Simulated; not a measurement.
## Nudged elastic band run: BH₅OSn

input.yaml

```yaml
crystal:
  periodic: [false, false, false]
  atoms:
    - { symbol: B, position_ang: [-0.550448, 0.760751, -1.385819] }
    - { symbol: O, position_ang: [-0.896092, 0.115852, -0.266554] }
    - { symbol: Sn, position_ang: [0.367736, -0.621315, 1.126343] }
    - { symbol: H, position_ang: [-1.438536, 1.138307, -2.126237] }
    - { symbol: H, position_ang: [0.6213, 0.971336, -1.669069] }
    - { symbol: H, position_ang: [-0.082571, 0.175537, 2.566367] }
    - { symbol: H, position_ang: [1.947999, -0.246766, 0.596413] }
    - { symbol: H, position_ang: [0.03062, -2.293692, 1.158556] }
basis:
  gaussian: { orbitals: def2-SVP }
hamiltonian:
  xc: pbe0
  dispersion: d4
neb:
  order_check: false
  images: 7
  f_tol: 0.03
  max_iterations: 60
  initial_path: idpp
  final_atoms:
    - { symbol: B, position_ang: [-0.66703214, 0.6413639, -1.3954082] }
    - { symbol: O, position_ang: [-0.11731303, 0.91151089, -0.20683392] }
    - { symbol: Sn, position_ang: [0.54284779, -0.44146234, 1.13954198] }
    - { symbol: H, position_ang: [-1.01389837, 1.57720613, -2.0910925] }
    - { symbol: H, position_ang: [-0.82161843, -0.50924191, -1.78237113] }
    - { symbol: H, position_ang: [-0.3960801, -0.14330741, 2.53271354] }
    - { symbol: H, position_ang: [2.19050208, -0.05258708, 1.35198625] }
    - { symbol: H, position_ang: [0.2826002, -1.98347217, 0.45146398] }
```

Run as:

```bash
$ dft run input.yaml --threads 1 --pin off --max-ram 2048MiB --backend cpu --events-out ev --progress --plain --runs-dir out
```

Output, in part (warnings, iteration lines, the closing report on the highest movable image, with atoms numbered from 0):

```
NEB end point (image 0): max|allowed force component| = 6.093e-3 eV/Å (the criterion of neb.relax_end_points is 1.000e-2)
NEB end point (image 8): max|allowed force component| = 3.143e-3 eV/Å (the criterion of neb.relax_end_points is 1.000e-2)
NEB iter   1: max|band force component| = 1.033e0 eV/Å  barrier→ = 0.1339 eV  barrier← = 0.1338 eV  Δτ_max = 0.1719 Å  (216 SCF iters)
NEB iter   2: max|band force component| = 5.705e-1 eV/Å  barrier→ = 0.0303 eV  barrier← = 0.0303 eV  Δτ_max = 0.0650 Å  (199 SCF iters)
NEB iter   3: max|band force component| = 4.835e-1 eV/Å  barrier→ = 0.0245 eV  barrier← = 0.0245 eV  CI = image 7  Δτ_max = 0.0604 Å  (199 SCF iters)
NEB iter   4: max|band force component| = 1.851e-1 eV/Å  barrier→ = 0.0088 eV  barrier← = 0.0088 eV  CI = image 5  Δτ_max = 0.0139 Å  (200 SCF iters)
NEB iter   5: max|band force component| = 9.956e-2 eV/Å  barrier→ = 0.0076 eV  barrier← = 0.0076 eV  CI = image 4  Δτ_max = 0.0070 Å  (171 SCF iters)
NEB iter   6: max|band force component| = 2.979e-2 eV/Å  barrier→ = 0.0073 eV  barrier← = 0.0073 eV  CI = image 4  Δτ_max = 0.0000 Å  (331 SCF iters)
Total energy: -8631.22485660 eV, -317.1916630257 hartree
Atom 0 at    -0.698455     0.491305    -1.431346 Å, force    -0.018229     0.018235     0.016603 eV/Å
Atom 1 at    -0.767011     0.568719    -0.097802 Å, force     0.009689    -0.004249     0.000497 eV/Å
Atom 2 at     0.502771    -0.350753     1.180141 Å, force    -0.008606     0.001951    -0.013566 eV/Å
Atom 3 at    -1.528764     1.098760    -2.080857 Å, force     0.007173    -0.007819    -0.012503 eV/Å
Atom 4 at     0.166825    -0.165118    -1.996740 Å, force     0.007729    -0.006623     0.013365 eV/Å
Atom 5 at    -0.093697     0.119900     2.705855 Å, force     0.002928    -0.003158     0.001778 eV/Å
Atom 6 at     2.059968     0.262838     0.841104 Å, force    -0.000272     0.002379    -0.004821 eV/Å
Atom 7 at     0.358372    -2.025641     0.879644 Å, force    -0.000413    -0.000716    -0.001352 eV/Å
Dipole moment:     0.362392    -0.260658     0.450203 e Å
```

The forces met the threshold. The top lies less than 8 meV above the higher end, about what the thresholds resolve: that end is a shoulder or a very shallow well. A vibrational analysis at the climbing image gives one clearly imaginary mode, 43i cm⁻¹: a first-order saddle point.

Final band (atoms are numbered from 1 in the order of the input):

| image | path coordinate (Å) | energy (eV) | dihedral B1–O2–Sn3–H8 (°) |
| --- | --- | --- | --- |
| 0 | 0.00 | 0.000 | -120 |
| 1 | 0.38 | 0.001 | -105 |
| 2 | 0.76 | 0.004 | -90 |
| 3 | 1.14 | 0.006 | -75 |
| 4 | 1.52 | 0.007 | -60 |
| 5 | 1.90 | 0.006 | -46 |
| 6 | 2.29 | 0.004 | -30 |
| 7 | 2.67 | 0.001 | -14 |
| 8 | 3.06 | 0.000 | 1 |

The run took 2.6 min on 1 CPU thread of a shared host.
